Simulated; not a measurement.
The same ligand exchange along the group Ti, Zr, Hf.

Computed with an electronic-structure code on PBE0-D4/def2-TZVP structures; ΔE is electronic, products minus reactants. CCSD(T)/CBS is the MP2 limit (def2-TZVPP, def2-QZVPP) plus CCSD(T) − MP2 in def2-TZVPP, frozen cores. This one scheme is used for every species. DFT in def2-TZVPP. Elements past krypton have def2 core potentials. For Hf, Ti, Zr outer-core shells are correlated without core-valence functions, which leaves a few kJ/mol of doubt a bond. Scalar relativity is left out up to krypton. One conformer a species, not always the lowest.

```tsv
reaction	B97M-V (kcal/mol)
`C[O][Ti]1234([OH])([N](C)C)[C@H]5[C@@H]1[C@@H]2[C@@H]3[C@H]54` + NH₃ → `C[O][Ti]1234([NH2])([N](C)C)[C@H]5[C@@H]1[C@@H]2[C@@H]3[C@H]54` + H₂O	13.4
`C[O][Zr]1234([OH])([N](C)C)[C@H]5[C@@H]1[C@@H]2[C@@H]3[C@H]54` + NH₃ → `C[O][Zr]1234([NH2])([N](C)C)[C@H]5[C@@H]1[C@@H]2[C@@H]3[C@H]54` + H₂O	16.4
`C[O][Hf]1234([OH])([N](C)C)[C@H]5[C@@H]1[C@@H]2[C@@H]3[C@H]54` + NH₃ → `C[O][Hf]1234([NH2])([N](C)C)[C@H]5[C@@H]1[C@@H]2[C@@H]3[C@H]54` + H₂O	15.8
```

(1) Give the CCSD(T)/CBS values in the same order. (Estimate.)

Largest T1 diagnostic: 0.022, for `C[O][Ti]1234([NH2])([N](C)C)[C@H]5[C@@H]1[C@@H]2[C@@H]3[C@H]54`.

## Answers

(1) Computed: 10.2, 14.0, 13.4 kcal/mol.

Wall times of runs on species here (3 to 28 atoms): PBE0-D4/def2-TZVPP single point (8 runs), 0.2 to 12 s each on 2 to 11 threads, plus one NVIDIA H100 GPU for 6 of the runs; CCSD(T)/def2-TZVPP single point (8 runs), 0.3 s to 2.1 min each on 2 to 11 threads, plus one NVIDIA H100 GPU for 6 of the runs. The processor was AMD EPYC 7R13 (where recorded). Some hosts were shared, and the program was a development build.
